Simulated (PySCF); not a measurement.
# Np⁶⁴⁺ (neptunium, charge +64) across methods

[Ar] 3d10 4s1, 2S determinant. All numbers are calculated (PySCF 2.14, scalar relativity by spin-free X2C-1e, in an even-tempered Gaussian basis (18 s from 10 bohr⁻², ratio 2.5; 14 p from 14 bohr⁻², ratio 2.5; 7 d from 24 bohr⁻², ratio 2.5; 4 f from 60 bohr⁻², ratio 2.7; 4 g from 89 bohr⁻², ratio 2.7)).

| method | E (hartree) | mean ε 3d α (eV) | mean ε 3d β (eV) | mean ε 4s α (eV) | Σ⟨r²⟩ (bohr²) | ⟨S²⟩ |
| --- | --- | --- | --- | --- | --- | --- |
| r2SCAN | -25152.19 | -7507.7 | -7505.2 | -4707.6 | 0.5150 | 0.750 |
| PBE | -25152.48 | -7498.1 | -7496.1 | -4710.1 | 0.5150 | 0.750 |
| PBE0 | -25151.89 | -7522.6 | -7520.6 | -4717.0 | 0.5150 | 0.750 |
| LDA | -25135.16 | -7497.1 | -7495.1 | -4709.6 | 0.5152 | 0.750 |
| M06-L | -25151.19 | -7509.6 | -7507.4 | -4706.2 | 0.5147 | 0.750 |
| BP86 | -25154.99 | -7498.7 | -7496.8 | -4709.8 | 0.5149 | 0.750 |
| UHF | -25148.45656 | -7593.8 | -7591.6 | -4736.7 | 0.5150 | 0.750 |

Spin-orbit coupling, which splits the p, d and f shells strongly at this Z, is absent.
